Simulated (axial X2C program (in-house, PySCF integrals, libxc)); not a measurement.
**McH: a run with one poor setting**

All values were computed with an axial X2C code built on PySCF integrals. Spin-free means the one-electron spin-free X2C Hamiltonian. Basis: Mc dyall-v2z [12s14p11d7f], H dyall-v2z [5s1p] (cores contracted in-house); Gaussian nuclei, density fitting, unrestricted open shells. Masses: Mc 290 u (mass number), H 1.008 u.

One setting of this run was spoiled on purpose, so its numbers are not properties of McH. Level: PBEsol, scalar-relativistic; state M_S = 1, Λ = 0 (beyond evenly filled blocks: π+α, π-α).

```tsv
R (Å)	E − E(lowest point) (eV)	SCF iterations
1.724	0.2048	8
1.804	0.0525	8
1.887	0.0000	9
1.950	0.0103	8
2.012	0.0505	9
2.074	0.1140	10
2.147	0.2130	9
2.219	0.3349	9
2.312	0.5161	10
2.427	0.7532	10
2.592	1.0878	11
```

Fit: Re 1.900 Å, ωe 1628.0 cm⁻¹, residual 0.64 microhartree, De 2.45 eV.

Output at the reference distance:

```
spin-free X2C-1e  PBEsol
basis functions 166  fitting functions 863  grid points 499
iter        total energy     max residual
   1     -50559.283032575     2.37e+00
   2     -50559.291919986     3.71e-02
   3     -50559.291543257     6.94e-03
   4     -50559.291988464     3.87e-03
   5     -50559.292224679     1.71e-03
   6     -50559.292272428     2.34e-04
   7     -50559.292272788     1.38e-04
   8     -50559.292272930     1.87e-05
   9     -50559.292272936     5.50e-06
  10     -50559.292272937     6.75e-07
converged
one-electron -67827.77219373  Coulomb 17988.05571281  exact exchange 0.00000000  xc functional -748.91782637  nuclear repulsion 29.34203436
```

Problem. Which setting was spoiled?
A. an excited determinant was followed
B. virtual space cut too low
C. too few iterations allowed
D. density fitting set too sparse
E. integration grid too coarse

Solution. E. Integration grid too coarse: 30 radial and 10 angular points an atom against the usual 100 and 30 (atoms up to Ar take three quarters of the radial points).

Timing: of two timed runs behind this (inputs of 2 atoms), the shorter took 0.95 s of wall time and the longer 14 s, on one thread of Intel Xeon at 2.3 GHz. The hosts were shared with other jobs, which can slow a run.
